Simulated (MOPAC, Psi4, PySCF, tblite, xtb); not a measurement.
Dimer H4Si ··· F2 (SMILES [SiH4] and FF) at R = 3.57 Å between the centres of mass, closest contact 3.20 Å (lowest of the rigid-body minima from ten starts at GFN2-xTB). Geometry in Å and degrees:

```
Si
H 1 1.4803
H 1 1.4803 2 109.47
H 1 1.4803 2 109.47 3 -120.00
H 1 1.4804 2 109.47 4 -120.00
F 4 3.1985 1 94.36 2 -59.08
F 6 1.3965 4 104.03 1 -3.52
```

Levels: GFN2-xTB (tblite); SAPT0/jun-cc-pVDZ, frozen core (Psi4); B3LYP/def2-TZVP, counterpoise-corrected (Psi4); B3LYP-D3(BJ)/def2-TZVP, counterpoise-corrected (Psi4); PBE/def2-TZVP, counterpoise-corrected (Psi4); PBE-D3(BJ)/def2-TZVP, counterpoise-corrected (Psi4); HF/aug-cc-pVTZ, counterpoise-corrected (Psi4); MP2/aug-cc-pVTZ = Psi4 1.11 with DF-MP2/aug-cc-pVTZ, frozen core, counterpoise-corrected; SCS-MP2/aug-cc-pVTZ = DF-SCS-MP2/aug-cc-pVTZ, frozen core, counterpoise-corrected run with Psi4; AM1, restricted, heats of formation (MOPAC); PM6, restricted, heats of formation (MOPAC); GFN1-xTB (xtb); RKS-B3LYP/6-31G* = PySCF 2.14.0 with restricted B3LYP/6-31G*, spherical d, no counterpoise correction; RKS-BP86/6-31G* = PySCF with restricted BP86/6-31G*, spherical d, no counterpoise correction; RHF/STO-3G = restricted Hartree-Fock/STO-3G, no counterpoise correction in PySCF; RKS-LDA (SVWN5)/6-31G* = restricted LDA (SVWN5)/6-31G*, spherical d, no counterpoise correction run with PySCF.

Question: What interaction energy does each level give?

Answer: 
| method | E_int / kJ/mol |
|---|---|
| RKS-LDA (SVWN5)/6-31G* | -10.25 |
| RKS-B3LYP/6-31G* | -5.54 |
| GFN1-xTB | -4.34 |
| RKS-BP86/6-31G* | -3.08 |
| GFN2-xTB | -2.64 |
| PBE-D3(BJ)/def2-TZVP | -2.28 |
| MP2/aug-cc-pVTZ | -1.75 |
| B3LYP-D3(BJ)/def2-TZVP | -1.23 |
| SCS-MP2/aug-cc-pVTZ | -0.94 |
| PBE/def2-TZVP | -0.49 |
| PM6 | 0.01 |
| SAPT0/jun-cc-pVDZ | 0.13 |
| RHF/STO-3G | 0.56 |
| B3LYP/def2-TZVP | 1.63 |
| HF/aug-cc-pVTZ | 1.83 |
| AM1 | 6.19 |
